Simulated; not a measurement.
The numbers below are computed, except where a source is named.
Task: Isoelectronic series with 23 electrons, each ion in its NIST ground configuration. Code: a radial shooting solver on a logarithmic mesh with Libxc functionals. Model: scalar-relativistic Kohn-Sham, PBEsol, spin-polarised, spherical densities, finite nucleus; open shells are filled with parallel spins first (spin-orbit coupling, left out, can overturn this in heavy ions); Fermi nuclear charge, rms radius of each element as measured or else 0.836 A^(1/3) + 0.57 fm. Total energies (hartree) and orbital eigenvalues (Ry) (* marks an orbital that is empty in some or all of the ions):

ion    configuration  E (hartree)   3d down*      3d up    3p down      3p up    3s down
Fm77+       [Ar] 3d5  -27895.2143  -747.9277  -751.7121  -823.1054  -826.1344  -934.2040
Md78+       [Ar] 3d5  -28573.7481  -766.7571  -770.5872  -844.2704  -847.3390  -960.7929
No79+       [Ar] 3d5  -29264.5008  -785.8301  -789.7059  -865.7482  -868.8566  -987.9658
Lr80+       [Ar] 3d5  -29967.2556  -805.1475  -809.0692  -887.5417  -890.6902  -1015.720
Rf81+       [Ar] 3d5  -30683.2649  -824.7093  -828.6768  -909.6523  -912.8411  -1044.109
Db82+       [Ar] 3d5  -31412.3862  -844.5162  -848.5297  -932.0831  -935.3123  -1073.135
Sg83+       [Ar] 3d5  -32154.9495  -864.5689  -868.6283  -954.8364  -958.1064  -1102.817
Hs85+       [Ar] 3d5  -33682.0744  -905.4135  -909.5651  -1001.321  -1004.673  -1164.243
Mt86+       [Ar] 3d5  -34466.1374  -926.2075  -930.4053  -1025.058  -1028.453  -1195.979
Ds87+       [Ar] 3d5  -35265.4322  -947.2492  -951.4933  -1049.129  -1052.565  -1228.471

Estimate the row of Bh84+ ([Ar] 3d5).

Result: E (hartree) -32911.3021; 3d down* -884.8679; 3d up -888.9733; 3p down -977.9148; 3p up -981.2260; 3s down -1133.175.

Cost: 11 timed runs behind this needed 0.09 to 0.1 s of wall time each (median 0.1 s), on one thread (processor not recorded).
